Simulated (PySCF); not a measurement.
**Quadrupolar nuclei of `O=P1(C(F)=C(F)F)CCCC1` in NMR**

C6H8F3OP.
Z-matrix (Å and degrees, GFN2-xTB geometry), rows numbered from 1:
```
O 
P   1  1.4628
C   2  1.8499  1  111.22
F   3  1.3401  2  119.54  1  -107.84
C   3  1.3235  2  118.62  1    66.07
F   5  1.3259  3  119.96  2     7.54
F   5  1.3207  3  128.87  2  -175.57
C   2  1.8336  1  118.64  3  -120.47
C   8  1.5248  2  103.61  1  -143.41
C   9  1.5296  8  106.60  2    39.86
C  10  1.5301  9  107.44  8   -52.04
H   8  1.0925  2  106.74  1   -25.44
H   8  1.0894  2  112.72  1    93.68
H   9  1.0918  8  109.83  2   -78.61
H   9  1.0900  8  111.45  2   161.52
H  10  1.0921  9  108.87  8    66.45
H  10  1.0903  9  111.45  8  -174.18
H  11  1.0893  2  109.34  1    -4.92
H  11  1.0899  2  111.27  1  -125.04
```

Computed at PBE0/pcSseg-1 (PySCF, non-relativistic):

| atom | environment | nucleus | spin I | Q (b) | CQ = χzz (MHz) | η |
| --- | --- | --- | --- | --- | --- | --- |
| O1 | phosphoryl oxygen | 17O | 5/2 | -0.0256 | -4.942 | 0.028 |

Question: Which field gradients stand behind these couplings (CQ in MHz = 234.96 × Q in b × Vzz in au)?

Answer: The tensor is traceless, so η fixes the two smaller values:

```tsv
atom	Vxx (au)	Vyy (au)	Vzz (au)	Vzz (10²¹ V/m²)
O1	-0.399	-0.422	0.822	7.98
```

Question: At 18.8 T, set νQ = 3|CQ|/[2I(2I − 1)] beside the Larmor frequency (|g| × 7.62259 MHz/T × B; g(17O) = −0.75752), and give PQ = |CQ|√(1 + η²/3).

Answer: 
```
atom  PQ (MHz)  νQ (MHz)  ν0 (MHz)  νQ/ν0
  O1     4.943     0.741    108.56  0.007
```

For O1: PQ = 4.942 × 1.0001, νQ = 4.942 × 0.1500, ν0 = 5.7742 MHz/T × 18.8 T.

Question: For half-integer spins with νQ below a tenth of ν0, find the second-order shift of the centre of gravity of the central transition at 18.8 and 23.5 T.

Answer: From −(3/40)(PQ/ν0)²[I(I + 1) − 3/4]/[I(2I − 1)]², which goes as 1/B² (ppm):

```json
{"site": "17O at O1", "18.8 T": "-12.4", "23.5 T": "-7.96"}
```

Question: Quadrupolar 1/T1 and linewidth for τc = 4 ps (extreme narrowing, isotropic tumbling)?

Answer: 1/T1 = 1/T2 = (3π²/10)(2I + 3)/[I²(2I − 1)] × PQ² × τc; the width is 1/(πT2).

```
     site  spin factor (2I + 3)/[I²(2I − 1)]  1/T1 (s⁻¹)  T1 (ms)  linewidth (Hz)
17O at O1                              0.320        92.6     10.8            29.5
```

One conformer (not necessarily the lowest) at the GFN2-xTB geometry, without solvent, vibrations or thermal averaging. GFN2-xTB bond lengths can be off by several hundredths of an ångström, more for odd bonds, and the gradients follow them. With so small a basis the couplings can be 20 % off.

Cost: the PBE0/pcSseg-1 NMR shielding run behind this (19 atoms in its input) took 60 s (wall time) on one thread of Arm Neoverse V1, with a peak memory of 1.1 GiB. The host was shared with other jobs, which can slow a run.
